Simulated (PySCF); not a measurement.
Geometry (Å), atoms numbered from 1 in this order:
```xyz
15

C    -0.7281   -1.8255   -0.8788
Si   -0.0914   -0.4251    0.2412
Si    1.9133    0.6849   -0.1181
C    -0.4012   -1.0145    1.9975
N    -0.5218   -1.3738    3.0789
O    -1.3604    0.7174    0.1236
C    -1.1684    1.9766   -0.1114
O    -0.1052    2.5052   -0.2874
H    -1.7811   -2.0335   -0.6993
H    -0.6128   -1.5785   -1.9316
H    -0.1732   -2.7404   -0.6956
H     1.9777    1.2257   -1.4743
H     2.1945    1.6907    0.9007
H     2.9740   -0.3372   -0.0268
H    -2.1203    2.5361   -0.1406
```

Gas phase, non-relativistic, a single conformation, averaged over atoms made equivalent by symmetry, fast rotation or ring inversion. Geometry: GFN2-xTB; PBE0/pcSseg-1 with gauge-including orbitals; PySCF 2.14.0 with density-fitted response routines.

δ = σ(ref) − σ, references computed at the same level: $^{13}$C (σ = 186.93 ppm) and $^{1}$H (σ = 31.72 ppm) and $^{29}$Si (σ = 349.16 ppm) vs TMS; $^{15}$N (σ = 267.73 ppm) vs NH3; H2O for $^{17}$O (σ = 336.08 ppm).

| atoms | nucleus | count | δ (ppm) |
| --- | --- | --- | --- |
| C7 | $^{13}$C | 1 | 166.9 |
| Si3 | $^{29}$Si | 1 | -112.9 |
| O8 | $^{17}$O | 1 | ? |
| H15 | $^{1}$H | 1 | 8.14 |
| H9/H10/H11 | $^{1}$H | 3 | 0.76 |
| H12/H13/H14 | $^{1}$H | 3 | 3.91 |
| Si2 | $^{29}$Si | 1 | -10.8 |
| C1 | $^{13}$C | 1 | 3.6 |
| C4 | $^{13}$C | 1 | 125.5 |
| O6 | $^{17}$O | 1 | ? |
| N5 | $^{15}$N | 1 | ? |

Question: Estimate the values marked ?.

Answer: 
- N5: 362.8 ppm, nitrile nitrogen
- O8: 444.0 ppm, carbonyl oxygen
- O6: 216.2 ppm, oxygen bonded to C, Si

Shifts are as computed. Against solution values, carbons near 30 ppm lie about +3 ppm off and those near 130 ppm about +5 ppm. Of 1309 compounds with measured shifts, 239 miss one by over three times the rms of a fit or turn the order of signals round; such compounds aren't used in these exercises. Unscaled 17O shifts of doubly bonded oxygen tend to come out too high, by tens of ppm or more. Experimental scales use liquid or dissolved standards, which lie at an offset from isolated NH3 (liquid NH3: subtract about 20 ppm) and H2O (liquid H2O: subtract about 36 ppm). Unscaled 15N shifts of sp2 nitrogen come out 20 to 40 ppm too high even then.

Run time: the PBE0/pcSseg-1 NMR shielding run behind this (15 atoms in its input) took 54 s on one thread of Arm Neoverse N1, with a peak memory of 0.83 GiB. The host was shared with other jobs, which can slow a run.
